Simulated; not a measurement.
Program: an electronic-structure code. Geometries: PBE0-D4/def2-TZVP. ΔE: electronic, gas phase. CCSD(T)/CBS is the MP2 limit (def2-TZVPP, def2-QZVPP) plus CCSD(T) − MP2 in def2-TZVPP, frozen cores. This one scheme is used for every species. Functionals use def2-TZVPP. B3LYP here is the variant with VWN-RPA as its local correlation; programs differ in this. Each species was taken in one conformer, which may not be the lowest.

Consider the redistribution: `CB(F)BC=N` + `N[SiH3]` → `CB(F)[SiH3]` + `N=CBN`.

`CB(F)BC=N`:

```xyz
12

C    -1.718   -0.898   -0.596
B    -0.179   -0.807   -0.344
F     0.623   -1.411   -1.233
B     0.532    0.048    0.927
C     1.143    1.463    0.717
N     2.114    1.636   -0.094
H    -1.967   -0.207   -1.412
H    -2.335   -0.624    0.261
H    -2.003   -1.897   -0.939
H     0.624   -0.423    2.028
H     0.865    2.330    1.327
H     2.300    0.789   -0.641
```

`N[SiH3]`:

Cartesian coordinates in Å:
```
N 0.115 -1.003 -0.344
Si -0.175 0.612 0.172
H 0.199 -1.737 0.342
H 0.728 -1.174 -1.124
H -1.307 0.588 1.134
H 0.968 1.298 0.847
H -0.528 1.417 -1.026
```

`CB(F)[SiH3]`:

Cartesian coordinates in Å:
```
C 0.235 0.690 -1.424
B 0.118 -0.523 -0.455
F 0.279 -1.753 -0.941
Si -0.273 -0.386 1.548
H 1.011 1.378 -1.070
H 0.453 0.407 -2.456
H -0.693 1.274 -1.402
H -1.547 -1.089 1.872
H -0.398 1.030 1.992
H 0.816 -1.028 2.336
```

`N=CBN`:

Z-matrix (Å, degrees):
```
C
B 1 1.572
N 1 1.273 2 120.7
H 1 1.106 2 118.7 3 180.0
N 2 1.388 1 118.9 3 -179.9
H 2 1.194 1 121.2 3 0.1
H 3 1.022 1 111.4 2 180.0
H 5 1.005 2 123.2 1 180.0
H 5 1.007 2 123.3 1 0.0
```

```tsv
level	ΔE (kcal/mol)	difference from CCSD(T)/CBS
PBE-D4	-26.4	-1.8
r2SCAN-D4	-24.6	0.0
PBE0-D4	-26.0	-1.4
B3LYP-D4	-25.0	-0.4
ωB97X-V	-24.7	-0.1
ωB97M-V	-25.1	-0.5
B2PLYP	-24.9	-0.3
PBE	-26.6	-2.0
r2SCAN	-24.7	-0.1
PBE0	-26.1	-1.5
B3LYP	-25.3	-0.7
HF/def2-TZVPP	-22.4	2.2
MP2/def2-TZVPP	-24.5	0.1
SCS-MP2/def2-TZVPP	-24.1	0.5
CCSD/def2-TZVPP	-24.8	-0.2
CCSD(T)/def2-TZVPP	-25.3	-0.7
HF/def2-QZVPP	-22.1	2.5
MP2/def2-QZVPP	-24.0	0.6
SCS-MP2/def2-QZVPP	-23.7	0.9
HF/CBS(def2)	-22.1	2.5
MP2/CBS(def2)	-23.8	0.8
CCSD/CBS(def2)	-24.1	0.5
CCSD(T)/CBS	-24.6	0
```

Largest T1 diagnostic among the species: 0.015.

In def2-TZVPP, CCSD(T) changes the Hartree–Fock value by −2.9 kcal/mol (the triples alone add −0.5 kcal/mol) and MP2 changes it by −2.1 kcal/mol.

CCSD(T)/CBS has its own doubt, a few kJ/mol and more with outer-core shells, so smaller differences from it don't rank the levels.

Wall times of runs on species here (7 to 12 atoms): PBE-D4/def2-TZVPP single point (4 runs), 0.65 to 3.3 s each on 2 to 4 threads; B3LYP-D4/def2-TZVPP single point (4 runs), 0.85 to 5.5 s each on 2 to 4 threads; wB97X-V/def2-TZVPP single point (4 runs), 1.8 to 11 s each on 2 to 4 threads; PBE0-D4/def2-TZVP relaxation (4 runs), 4 to 45 s each on 2 to 4 threads; CCSD(T)/def2-QZVPP single point, 49 s on 4 threads; CCSD(T)/def2-TZVPP single point (4 runs), 3.6 s to 4.5 min each on 2 to 4 threads. They ran on Arm Neoverse V1 or Arm Neoverse V2 (where recorded). Some hosts were shared, so the times are rough. The program was a development build.
